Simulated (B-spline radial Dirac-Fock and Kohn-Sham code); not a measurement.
The computed values come from a radial B-spline solver: Dirac-Fock energy differences between relaxed states, corrected for Breit and QED terms. Free neutral atoms up to Cf, the lines Kα1, Kβ1, Lα1, Lβ1, Lβ2, Lγ1, Lℓ and Mα1 where both subshells are closed (so no Lα of most 3d metals and no Mα of most lanthanides); Na, Y were not searched.

**Question.** Pu Mα1 is computed at 3353.2 eV. Which of the searched lines of other elements lie within 60 eV and could overlap it in an energy-dispersive spectrum?

**Answer.** Ag Lβ2 at 3349.0 eV (-4); Te Lℓ at 3332.4 eV (-21); Pd Lγ1 at 3330.0 eV (-23); Cd Lβ1 at 3317.7 eV (-36); K Kα1 at 3313.7 eV (-40).
